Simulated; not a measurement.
Gas-phase electronic energies from the program, PBE0-D4/def2-TZVP geometries. CCSD(T)/CBS is the MP2 limit (def2-TZVPP, def2-QZVPP) plus CCSD(T) − MP2 in def2-TZVPP, frozen cores. This one scheme is used for every species. Functionals use def2-TZVPP. B3LYP here is the variant with VWN-RPA as its local correlation; programs differ in this. For Ge outer-core shells are correlated without core-valence functions, which leaves a few kJ/mol of doubt a bond. Scalar relativity is left out up to krypton. Each species was taken in one conformer, which may not be the lowest.

Consider the cleavage of the Ge–Si bond: `[OH][GeH]([F])[SiH3]` + CH₃OH → `C[O][GeH]([OH])[F]` + SiH₄.

| level | ΔE (kJ/mol) | difference from CCSD(T)/CBS |
| --- | --- | --- |
| B3LYP-D4 | -36.0 | 3.2 |
| ωB97X-V | -41.1 | -1.9 |
| ωB97M-V | -40.3 | -1.1 |
| B3LYP | -34.5 | 4.7 |
| HF/def2-TZVPP | -56.1 | -16.9 |
| MP2/def2-TZVPP | -50.3 | -11.1 |
| SCS-MP2/def2-TZVPP | -52.7 | -13.5 |
| CCSD(T)/def2-TZVPP | -45.9 | -6.7 |
| HF/def2-QZVPP | -56.6 | -17.4 |
| MP2/CBS(def2) | -43.6 | -4.4 |
| CCSD(T)/CBS | -39.2 | 0 |

Largest T1 diagnostic among the species: 0.013.

In def2-TZVPP, CCSD(T) changes the Hartree–Fock value by +10.2 kJ/mol (the triples alone add +0.0 kJ/mol) and MP2 changes it by +5.7 kJ/mol. From PBE to PBE0 (25 % exact exchange), in def2-TZVPP and without D4, ΔE moves by −4.5 kJ/mol.

CCSD(T)/CBS has its own doubt, a few kJ/mol and more with outer-core shells, so smaller differences from it don't rank the levels.

Wall-clock times of runs on species here (5 to 10 atoms): PBE0-D4/def2-TZVPP single point (4 runs), 0.45 to 4 s each on 2 to 4 threads; CCSD(T)/def2-QZVPP single point (2 runs), 12 to 87 s each on 2 threads. They ran on AMD EPYC 7R13 or Arm Neoverse V1 (where recorded). Some hosts were shared, and the program was a development build.
